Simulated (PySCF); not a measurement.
H₂N, charge -1, singlet, at a GFN2-xTB geometry (a state made from the parent by changing its charge), with bond 2-1 at 1.6 times its length; R2SCAN/6-31G (PySCF).

PySCF was given this input:
```python
from pyscf import gto, scf, dft

mol = gto.M(
    atom='''
N     0.00830871    0.14420838    0.03600876
H    -1.34739718   -0.81760655   -0.23055015
H     0.78084648   -0.55253269   -0.12147079
''',
    basis='6-31g',
    charge=-1,
    verbose=4,
)

mf = dft.RKS(mol)
mf.xc = 'r2scan'
mf.diis = False
mf.damp = 0.3
mf.diis_start_cycle = 200
mf.max_cycle = 150
mf.kernel()
```

It wrote (shortened):

```
PySCF version 2.14.0

[INPUT] verbose = 4
[INPUT] num. atoms = 3
[INPUT] num. electrons = 10
[INPUT] charge = -1
[INPUT] spin (= nelec alpha-beta = 2S) = 0
[INPUT] symmetry False subgroup None
[INPUT] Mole.unit = angstrom
[INPUT] Symbol           X                Y                Z      unit          X                Y                Z       unit  Magmom
[...]
nuclear repulsion = 5.96734781739578
number of shells = 9
number of NR pGTOs = 30
number of NR cGTOs = 13
basis = 6-31g
ecp = {}

******** <class 'pyscf.dft.rks.RKS'> ********
method = RKS
initial guess = minao
damping factor = 0.3
level_shift factor = 0
DIIS disabled
SCF conv_tol = 1e-09
SCF conv_tol_grad = None
SCF max_cycles = 150
direct_scf = True
direct_scf_tol = 1e-13
XC library pyscf.dft.libxc version 7.1.2
    S. Lehtola, C. Steigemann, M. J. T. Oliveira, and M. A. L. Marques,  SoftwareX 7, 1–5 (2018)
XC functionals = r2scan
    J. W. Furness, A. D. Kaplan, J. Ning, J. P. Perdew, and J. Sun,  J. Phys. Chem. Lett. 11, 8208–8215 (2020)
    J. W. Furness, A. D. Kaplan, J. Ning, J. P. Perdew, and J. Sun,  J. Phys. Chem. Lett. 11, 9248–9248 (2020)
    J. W. Furness, A. D. Kaplan, J. Ning, J. P. Perdew, and J. Sun,  J. Phys. Chem. Lett. 11, 8208–8215 (2020)
    J. W. Furness, A. D. Kaplan, J. Ning, J. P. Perdew, and J. Sun,  J. Phys. Chem. Lett. 11, 9248–9248 (2020)
radial grids:
    Treutler-Ahlrichs [JCP 102, 346 (1995); DOI:10.1063/1.469408] (M4) radial grids

becke partition: Becke, JCP 88, 2547 (1988); DOI:10.1063/1.454033
pruning grids: <function nwchem_prune>
grids dens level: 3
symmetrized grids: False
atomic radii adjust function: <function treutler_atomic_radii_adjust>
small_rho_cutoff = 0
Set gradient conv threshold to 3.16228e-05
Initial guess from minao.
tot grids = 33520
init E= -55.5111209434881
[...]
cycle= 1 E= -55.5511040524903  delta_E= -0.04  |g|= 0.749  |ddm|= 1.36
[...]
cycle= 2 E= -55.463726004567  delta_E= 0.0874  |g|= 0.846  |ddm|= 1.92
[...]
cycle= 3 E= -55.1773002691436  delta_E= 0.286  |g|= 1.32  |ddm|= 2.23
[...]
cycle= 4 E= -55.1392117353953  delta_E= 0.0381  |g|= 1.26  |ddm|= 3.18
[...]
cycle= 5 E= -54.8331268839757  delta_E= 0.306  |g|= 1.71  |ddm|= 3.41
[...]
cycle= 6 E= -54.9422776297228  delta_E= -0.109  |g|= 1.47  |ddm|= 3.91
[...]
cycle= 7 E= -54.7004939687571  delta_E= 0.242  |g|= 1.84  |ddm|= 3.99
[...]
cycle= 8 E= -54.8833243411992  delta_E= -0.183  |g|= 1.52  |ddm|= 4.12
[...]
cycle= 9 E= -54.6702397366169  delta_E= 0.213  |g|= 1.87  |ddm|= 4.14
[...]
cycle= 10 E= -54.8716323286745  delta_E= -0.201  |g|= 1.54  |ddm|= 4.16
[...]
cycle= 11 E= -54.6650702605809  delta_E= 0.207  |g|= 1.87  |ddm|= 4.16
[...]
cycle= 12 E= -54.8698034268655  delta_E= -0.205  |g|= 1.54  |ddm|= 4.17
[...]
cycle= 13 E= -54.6643472239222  delta_E= 0.205  |g|= 1.87  |ddm|= 4.17
[...]
cycle= 14 E= -54.8695691276391  delta_E= -0.205  |g|= 1.54  |ddm|= 4.17
[...]
cycle= 15 E= -54.6642667805699  delta_E= 0.205  |g|= 1.87  |ddm|= 4.17
[...]
cycle= 16 E= -54.8695465852201  delta_E= -0.205  |g|= 1.54  |ddm|= 4.17
[...]
cycle= 17 E= -54.6642612690654  delta_E= 0.205  |g|= 1.87  |ddm|= 4.17
[...]
cycle= 18 E= -54.8695457843757  delta_E= -0.205  |g|= 1.54  |ddm|= 4.17
[...]
cycle= 19 E= -54.6642616210127  delta_E= 0.205  |g|= 1.87  |ddm|= 4.17
[...]
cycle= 20 E= -54.8695460919287  delta_E= -0.205  |g|= 1.54  |ddm|= 4.17
[...]
cycle= 21 E= -54.6642618505389  delta_E= 0.205  |g|= 1.87  |ddm|= 4.17
[...]
cycle= 22 E= -54.8695461974831  delta_E= -0.205  |g|= 1.54  |ddm|= 4.17
[...]
cycle= 23 E= -54.6642619068853  delta_E= 0.205  |g|= 1.87  |ddm|= 4.17
[...]
cycle= 24 E= -54.8695462199496  delta_E= -0.205  |g|= 1.54  |ddm|= 4.17
[...]
cycle= 25 E= -54.6642619173368  delta_E= 0.205  |g|= 1.87  |ddm|= 4.17
[...]
cycle= 26 E= -54.8695462237853  delta_E= -0.205  |g|= 1.54  |ddm|= 4.17
[...]
cycle= 27 E= -54.6642619189505  delta_E= 0.205  |g|= 1.87  |ddm|= 4.17
[...]
cycle= 28 E= -54.8695462243354  delta_E= -0.205  |g|= 1.54  |ddm|= 4.17
[...]
cycle= 29 E= -54.6642619191583  delta_E= 0.205  |g|= 1.87  |ddm|= 4.17
[...]
cycle= 30 E= -54.8695462243998  delta_E= -0.205  |g|= 1.54  |ddm|= 4.17
[...]
cycle= 31 E= -54.6642619191789  delta_E= 0.205  |g|= 1.87  |ddm|= 4.17
[...]
cycle= 32 E= -54.8695462244049  delta_E= -0.205  |g|= 1.54  |ddm|= 4.17
[...]
cycle= 33 E= -54.6642619191797  delta_E= 0.205  |g|= 1.87  |ddm|= 4.17
[...]
cycle= 34 E= -54.8695462244049  delta_E= -0.205  |g|= 1.54  |ddm|= 4.17
[...]
cycle= 35 E= -54.6642619191795  delta_E= 0.205  |g|= 1.87  |ddm|= 4.17
[...]
cycle= 36 E= -54.8695462244047  delta_E= -0.205  |g|= 1.54  |ddm|= 4.17
[...]
cycle= 37 E= -54.6642619191793  delta_E= 0.205  |g|= 1.87  |ddm|= 4.17
[...]
cycle= 38 E= -54.8695462244047  delta_E= -0.205  |g|= 1.54  |ddm|= 4.17
[...]
cycle= 39 E= -54.6642619191794  delta_E= 0.205  |g|= 1.87  |ddm|= 4.17
[...]
cycle= 40 E= -54.8695462244047  delta_E= -0.205  |g|= 1.54  |ddm|= 4.17
[...]
cycle= 41 E= -54.6642619191793  delta_E= 0.205  |g|= 1.87  |ddm|= 4.17
[...]
cycle= 42 E= -54.8695462244046  delta_E= -0.205  |g|= 1.54  |ddm|= 4.17
[...]
cycle= 43 E= -54.6642619191793  delta_E= 0.205  |g|= 1.87  |ddm|= 4.17
[...]
cycle= 44 E= -54.8695462244047  delta_E= -0.205  |g|= 1.54  |ddm|= 4.17
[...]
cycle= 45 E= -54.6642619191794  delta_E= 0.205  |g|= 1.87  |ddm|= 4.17
[...]
cycle= 46 E= -54.8695462244046  delta_E= -0.205  |g|= 1.54  |ddm|= 4.17
[...]
cycle= 47 E= -54.6642619191793  delta_E= 0.205  |g|= 1.87  |ddm|= 4.17
[...]
cycle= 48 E= -54.8695462244046  delta_E= -0.205  |g|= 1.54  |ddm|= 4.17
[...]
cycle= 49 E= -54.6642619191793  delta_E= 0.205  |g|= 1.87  |ddm|= 4.17
[...]
cycle= 50 E= -54.8695462244047  delta_E= -0.205  |g|= 1.54  |ddm|= 4.17
[...]
cycle= 51 E= -54.6642619191793  delta_E= 0.205  |g|= 1.87  |ddm|= 4.17
[...]
cycle= 52 E= -54.8695462244047  delta_E= -0.205  |g|= 1.54  |ddm|= 4.17
[...]
cycle= 53 E= -54.6642619191793  delta_E= 0.205  |g|= 1.87  |ddm|= 4.17
[...]
cycle= 54 E= -54.8695462244047  delta_E= -0.205  |g|= 1.54  |ddm|= 4.17
[...]
[...]
[...]
cycle= 75 E= -54.6642619191793  delta_E= 0.205  |g|= 1.87  |ddm|= 4.17
[...]
cycle= 76 E= -54.8695462244047  delta_E= -0.205  |g|= 1.54  |ddm|= 4.17
[...]
cycle= 77 E= -54.6642619191793  delta_E= 0.205  |g|= 1.87  |ddm|= 4.17
[...]
cycle= 78 E= -54.8695462244046  delta_E= -0.205  |g|= 1.54  |ddm|= 4.17
[...]
cycle= 79 E= -54.6642619191793  delta_E= 0.205  |g|= 1.87  |ddm|= 4.17
[...]
cycle= 80 E= -54.8695462244046  delta_E= -0.205  |g|= 1.54  |ddm|= 4.17
[...]
cycle= 81 E= -54.6642619191794  delta_E= 0.205  |g|= 1.87  |ddm|= 4.17
[...]
cycle= 82 E= -54.8695462244047  delta_E= -0.205  |g|= 1.54  |ddm|= 4.17
[...]
cycle= 83 E= -54.6642619191793  delta_E= 0.205  |g|= 1.87  |ddm|= 4.17
[...]
cycle= 84 E= -54.8695462244046  delta_E= -0.205  |g|= 1.54  |ddm|= 4.17
[...]
cycle= 85 E= -54.6642619191793  delta_E= 0.205  |g|= 1.87  |ddm|= 4.17
[...]
cycle= 86 E= -54.8695462244046  delta_E= -0.205  |g|= 1.54  |ddm|= 4.17
[...]
cycle= 87 E= -54.6642619191793  delta_E= 0.205  |g|= 1.87  |ddm|= 4.17
[...]
cycle= 88 E= -54.8695462244047  delta_E= -0.205  |g|= 1.54  |ddm|= 4.17
[...]
cycle= 89 E= -54.6642619191793  delta_E= 0.205  |g|= 1.87  |ddm|= 4.17
[...]
cycle= 90 E= -54.8695462244047  delta_E= -0.205  |g|= 1.54  |ddm|= 4.17
[...]
cycle= 91 E= -54.6642619191793  delta_E= 0.205  |g|= 1.87  |ddm|= 4.17
[...]
cycle= 92 E= -54.8695462244047  delta_E= -0.205  |g|= 1.54  |ddm|= 4.17
[...]
cycle= 93 E= -54.6642619191793  delta_E= 0.205  |g|= 1.87  |ddm|= 4.17
[...]
cycle= 94 E= -54.8695462244047  delta_E= -0.205  |g|= 1.54  |ddm|= 4.17
[...]
cycle= 95 E= -54.6642619191793  delta_E= 0.205  |g|= 1.87  |ddm|= 4.17
[...]
cycle= 96 E= -54.8695462244047  delta_E= -0.205  |g|= 1.54  |ddm|= 4.17
[...]
cycle= 97 E= -54.6642619191793  delta_E= 0.205  |g|= 1.87  |ddm|= 4.17
[...]
cycle= 98 E= -54.8695462244047  delta_E= -0.205  |g|= 1.54  |ddm|= 4.17
[...]
cycle= 99 E= -54.6642619191793  delta_E= 0.205  |g|= 1.87  |ddm|= 4.17
[...]
cycle= 100 E= -54.8695462244047  delta_E= -0.205  |g|= 1.54  |ddm|= 4.17
[...]
cycle= 101 E= -54.6642619191793  delta_E= 0.205  |g|= 1.87  |ddm|= 4.17
[...]
cycle= 102 E= -54.8695462244047  delta_E= -0.205  |g|= 1.54  |ddm|= 4.17
[...]
cycle= 103 E= -54.6642619191793  delta_E= 0.205  |g|= 1.87  |ddm|= 4.17
[...]
cycle= 104 E= -54.8695462244046  delta_E= -0.205  |g|= 1.54  |ddm|= 4.17
[...]
cycle= 105 E= -54.6642619191793  delta_E= 0.205  |g|= 1.87  |ddm|= 4.17
[...]
cycle= 106 E= -54.8695462244046  delta_E= -0.205  |g|= 1.54  |ddm|= 4.17
[...]
cycle= 107 E= -54.6642619191793  delta_E= 0.205  |g|= 1.87  |ddm|= 4.17
[...]
cycle= 108 E= -54.8695462244047  delta_E= -0.205  |g|= 1.54  |ddm|= 4.17
[...]
cycle= 109 E= -54.6642619191793  delta_E= 0.205  |g|= 1.87  |ddm|= 4.17
[...]
cycle= 110 E= -54.8695462244047  delta_E= -0.205  |g|= 1.54  |ddm|= 4.17
[...]
cycle= 111 E= -54.6642619191793  delta_E= 0.205  |g|= 1.87  |ddm|= 4.17
[...]
cycle= 112 E= -54.8695462244047  delta_E= -0.205  |g|= 1.54  |ddm|= 4.17
[...]
cycle= 113 E= -54.6642619191793  delta_E= 0.205  |g|= 1.87  |ddm|= 4.17
[...]
cycle= 114 E= -54.8695462244047  delta_E= -0.205  |g|= 1.54  |ddm|= 4.17
[...]
cycle= 115 E= -54.6642619191793  delta_E= 0.205  |g|= 1.87  |ddm|= 4.17
[...]
cycle= 116 E= -54.8695462244047  delta_E= -0.205  |g|= 1.54  |ddm|= 4.17
[...]
cycle= 117 E= -54.6642619191794  delta_E= 0.205  |g|= 1.87  |ddm|= 4.17
[...]
cycle= 118 E= -54.8695462244047  delta_E= -0.205  |g|= 1.54  |ddm|= 4.17
[...]
cycle= 119 E= -54.6642619191794  delta_E= 0.205  |g|= 1.87  |ddm|= 4.17
[...]
cycle= 120 E= -54.8695462244047  delta_E= -0.205  |g|= 1.54  |ddm|= 4.17
[...]
cycle= 121 E= -54.6642619191793  delta_E= 0.205  |g|= 1.87  |ddm|= 4.17
[...]
cycle= 122 E= -54.8695462244047  delta_E= -0.205  |g|= 1.54  |ddm|= 4.17
[...]
cycle= 123 E= -54.6642619191793  delta_E= 0.205  |g|= 1.87  |ddm|= 4.17
[...]
cycle= 124 E= -54.8695462244047  delta_E= -0.205  |g|= 1.54  |ddm|= 4.17
[...]
cycle= 125 E= -54.6642619191793  delta_E= 0.205  |g|= 1.87  |ddm|= 4.17
[...]
cycle= 126 E= -54.8695462244047  delta_E= -0.205  |g|= 1.54  |ddm|= 4.17
[...]
cycle= 127 E= -54.6642619191793  delta_E= 0.205  |g|= 1.87  |ddm|= 4.17
[...]
cycle= 128 E= -54.8695462244047  delta_E= -0.205  |g|= 1.54  |ddm|= 4.17
[...]
cycle= 129 E= -54.6642619191793  delta_E= 0.205  |g|= 1.87  |ddm|= 4.17
[...]
cycle= 130 E= -54.8695462244046  delta_E= -0.205  |g|= 1.54  |ddm|= 4.17
[...]
cycle= 131 E= -54.6642619191793  delta_E= 0.205  |g|= 1.87  |ddm|= 4.17
[...]
cycle= 132 E= -54.8695462244047  delta_E= -0.205  |g|= 1.54  |ddm|= 4.17
[...]
cycle= 133 E= -54.6642619191793  delta_E= 0.205  |g|= 1.87  |ddm|= 4.17
[...]
cycle= 134 E= -54.8695462244046  delta_E= -0.205  |g|= 1.54  |ddm|= 4.17
[...]
cycle= 135 E= -54.6642619191793  delta_E= 0.205  |g|= 1.87  |ddm|= 4.17
[...]
cycle= 136 E= -54.8695462244047  delta_E= -0.205  |g|= 1.54  |ddm|= 4.17
[...]
cycle= 137 E= -54.6642619191794  delta_E= 0.205  |g|= 1.87  |ddm|= 4.17
[...]
cycle= 138 E= -54.8695462244047  delta_E= -0.205  |g|= 1.54  |ddm|= 4.17
[...]
cycle= 139 E= -54.6642619191793  delta_E= 0.205  |g|= 1.87  |ddm|= 4.17
[...]
cycle= 140 E= -54.8695462244046  delta_E= -0.205  |g|= 1.54  |ddm|= 4.17
[...]
cycle= 141 E= -54.6642619191793  delta_E= 0.205  |g|= 1.87  |ddm|= 4.17
[...]
cycle= 142 E= -54.8695462244047  delta_E= -0.205  |g|= 1.54  |ddm|= 4.17
[...]
cycle= 143 E= -54.6642619191793  delta_E= 0.205  |g|= 1.87  |ddm|= 4.17
[...]
cycle= 144 E= -54.8695462244047  delta_E= -0.205  |g|= 1.54  |ddm|= 4.17
[...]
cycle= 145 E= -54.6642619191793  delta_E= 0.205  |g|= 1.87  |ddm|= 4.17
[...]
cycle= 146 E= -54.8695462244047  delta_E= -0.205  |g|= 1.54  |ddm|= 4.17
[...]
cycle= 147 E= -54.6642619191793  delta_E= 0.205  |g|= 1.87  |ddm|= 4.17
[...]
cycle= 148 E= -54.8695462244047  delta_E= -0.205  |g|= 1.54  |ddm|= 4.17
[...]
cycle= 149 E= -54.6642619191793  delta_E= 0.205  |g|= 1.87  |ddm|= 4.17
[...]
cycle= 150 E= -54.8695462244047  delta_E= -0.205  |g|= 1.54  |ddm|= 4.17
SCF not converged.
SCF energy = -54.8695462244047
```

The run did not converge; its last values are not results.
